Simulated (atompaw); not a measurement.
# Pa (Z = 91) PAW (atompaw): all-electron and pseudo phase curves

- Element: protactinium
- Generator: atompaw 4.2.0.5
- Type: PAW
- Functional: LDA (PW92)
- Relativity: scalar-relativistic
- Frozen core: [Xe] 4f14 5d10
- Valence charge: 13
- Reference configuration: 5f2 6s2 6p6 6d1 7s2 7p0
- Partial waves: 6s (bound): rc 2.45 bohr; 7s (bound): rc 3.00 bohr; 6p (bound): rc 3.00 bohr; 7p (bound, empty): rc 3.00 bohr; 6d (bound): rc 3.00 bohr; 6d channel at 2.35 Ry: rc 3.00 bohr; 5f (bound): rc 3.00 bohr; 5f channel at 1.85 Ry: rc 3.00 bohr
- Local potential: vpsmatchnc scheme with l = 4 at 0 Ry, radius 2.00 bohr
- Core correction: smooth core density matched at 2.55 bohr
- Augmentation charge: sinc compensation charge, radius 2.65 bohr; PAW radius 3.00 bohr; waves and projectors: custom polynom2 7 10 vanderbiltortho

The phase is arctan(r·u′/u) with u = r·R(r), unwrapped; energies in Ry, scanned from -5 to 5 Ry. A pole is an energy at which the radial function vanishes at the test radius. The pseudo phase is shifted by a multiple of π to meet the all-electron one at the reference energy, and phase errors are pseudo minus all-electron; the curves can meet again beyond the range given. Levels narrower than the energy grid can be missing from the lists of poles.

```tsv
channel	radius (bohr)	reference energy (Ry)	poles, all-electron	poles, pseudo	unbroken range about the reference energy with phases within 0.05 rad	phase error 1 Ry above the reference energy (rad)
s	3.01	-0.32	-3.30, 2.63	-3.30, 1.46	below 0.2	-0.085
p	3.01	-0.09	-1.38, 4.41	-1.38, 3.60	below 1.2	-0.013
d	3.01	-0.18	0.94	-0.90, 0.95	-0.7 to 3.4	+0.003
f	3.01	-0.18	-0.04, 4.03	-0.03, 4.36	the whole range	+0.015
```

Note: ghost states, extra bound levels that the all-electron valence spectrum of the same l lacks: s at -158.8 eV, p at -96.0 eV, d at -12.5 eV. A true bound ghost makes a file unfit for plane-wave use.

Phases in the d channel:

| E (Ry) | all-electron | pseudo |
| --- | --- | --- |
| -5.00 | 1.416 | 4.555 |
| -4.52 | 1.407 | 4.545 |
| -4.04 | 1.396 | 4.534 |
| -3.56 | 1.383 | 4.520 |
| -3.08 | 1.365 | 4.502 |
| -2.60 | 1.343 | 4.478 |
| -2.12 | 1.310 | 4.442 |
| -1.64 | 1.258 | 4.384 |
| -1.16 | 1.158 | 4.251 |
| -0.68 | 0.876 | 0.918 |
| -0.20 | -0.441 | -0.441 |
| 0.28 | -1.324 | -1.321 |
| 0.76 | -1.529 | -1.526 |
| 1.24 | -1.627 | -1.625 |
| 1.72 | -1.701 | -1.700 |
| 2.20 | -1.783 | -1.783 |
| 2.68 | -1.910 | -1.910 |
| 3.16 | -2.208 | -2.194 |
| 3.64 | -3.230 | -3.130 |
| 4.12 | -4.171 | -4.112 |
| 4.60 | -4.438 | -4.407 |

The atompaw run behind this took 19 s (wall time) on one thread (processor not recorded).
